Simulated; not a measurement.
The numbers below are computed, except where a source is named.
Species: Ra4+. Configuration: [Hg] 6p4.

Code: a radial shooting solver on a logarithmic mesh with Libxc functionals. Model: Dirac Kohn-Sham, PBE, spin-unpolarised, spherical densities, point nucleus; open shells are shared between the two j in proportion to 2j + 1.

Energy parts (eV):
total: -681558.09
kinetic: 817629.80
electron-nucleus: -1741170.88
Hartree: 253970.62
exchange-correlation: -11987.64

Orbitals (lengths in bohr, moments of r in powers of bohr):
orbital     occ.  eigenvalue (eV)      <r>
1s1/2          2        -104061.5  0.01455
2s1/2          2        -19134.38  0.06041
2p1/2          2        -18420.64  0.04921
2p3/2          4        -15343.92  0.05890
3s1/2          2        -4773.628   0.1571
3p1/2          2        -4450.690   0.1480
3p3/2          4        -3750.289   0.1655
3d3/2          4        -3232.427   0.1431
3d5/2          6        -3087.270   0.1484
4s1/2          2        -1199.368   0.3436
4p1/2          2        -1056.114   0.3429
4p3/2          4        -877.7986   0.3785
4d3/2          4        -647.7574   0.3778
4d5/2          6        -614.6509   0.3888
4f5/2          6        -313.5680   0.3849
4f7/2          8        -305.3352   0.3906
5s1/2          2        -278.8169   0.7319
5p1/2          2        -225.5965   0.7676
5p3/2          4        -186.4217   0.8483
5d3/2          4        -109.2598   0.9743
5d5/2          6        -103.6588    1.004
6s1/2          2         -69.8451    1.624
6p1/2    1.33333         -54.8360    1.804
6p3/2    2.66667         -48.1028    1.992

The highest occupied level is 6p3/2 at -48.103 eV. For comparison, the ionisation energy in NIST's Atomic Spectra Database is 53 eV (theoretical). In exact Kohn-Sham theory the highest level is minus the ionisation energy, but local and semilocal functionals leave it too shallow, through self-interaction and a potential that decays too fast; potentials with the right tail come closer. Summed over all electrons, <r^2> = 45.36 bohr^2, which gives a Langevin (diamagnetic) susceptibility term of -35.9 x 10^-6 cm^3/mol. The density falls to 0.001 e/bohr^3 at r = 3.56 bohr.

Beside tabulated values, note that spin-unpolarised runs miss the spin-polarisation part of the exchange energy of open shells.

Cost: the calculation behind this took 0.19 s on one thread (processor not recorded).
